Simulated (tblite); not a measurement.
Compound: C5H15PSi2.
Cartesian coordinates in Å at the GFN2-xTB level; atoms count from 1:
```xyz
23
C5H15PSi2 angstrom
C      2.8955   -0.0191    1.0163
P      1.8087   -0.5806   -0.3734
C      0.4694   -1.3678    0.6508
C     -0.7277   -1.7528   -0.2117
Si    -1.5811   -0.2072   -0.9432
Si    -2.7344    0.9561    0.6999
C     -0.1900    0.8691   -1.6910
C      0.9639    1.0427   -0.7095
H      2.3300    0.5236    1.7729
H      3.6764    0.6255    0.6160
H      3.3661   -0.8894    1.4708
H      0.1687   -0.6843    1.4526
H      0.9075   -2.2579    1.1157
H     -1.4357   -2.3312    0.3873
H     -0.3853   -2.4116   -1.0125
H     -2.4272   -0.6657   -2.0632
H     -1.8906    1.4124    1.8133
H     -3.7899    0.1472    1.3148
H     -3.3779    2.1634    0.1758
H     -0.5785    1.8511   -1.9728
H      0.1932    0.4112   -2.6052
H      0.6121    1.4775    0.2328
H      1.7221    1.7148   -1.1263
```

Calculated harmonic vibrations of the isolated species, GFN2-xTB (tblite), most abundant isotopes, no scaling. Against measured fundamentals such values can be off by several per cent, at times by over 20. Modes of hydrogen on silicon can be 10 to 20 % off. One conformer, not necessarily the lowest. The optimisation stopped once no atom felt more than 0.01 eV/Å.

Lowest wavenumbers of the output (negative numbers stand for imaginary wavenumbers):
```
mode    cm-1
  1     -43.4
  2      49.7
  3      98.6
  4     128.4
  5     164.2
  6     195.2
  7     208.4
  8     210.4
  9     251.4
 10     324.7
 11     326.3
 12     406.7
 13     431.8
 14     434.6
 15     465.3
```

Is this structure a minimum?

Not by this Hessian. 1 mode is imaginary beyond 20i (43i cm⁻¹), so at this level the point lies at or near a first-order saddle. The curvature is small, so loose convergence or finite differences may be the whole cause.

Which atoms move in the imaginary mode?

43i: H19 (Si–H hydrogen) 34 %, H18 (Si–H hydrogen) 34 %, H17 (Si–H hydrogen) 31 %. These are shares of the mass-weighted motion.

What is the remedy?

Step along that mode in both directions, optimise again with tighter thresholds and repeat the frequencies. The zero-point energy of this point (112.7 kcal/mol) counts the 62 real modes alone, and thermal corrections from it aren't those of a minimum.
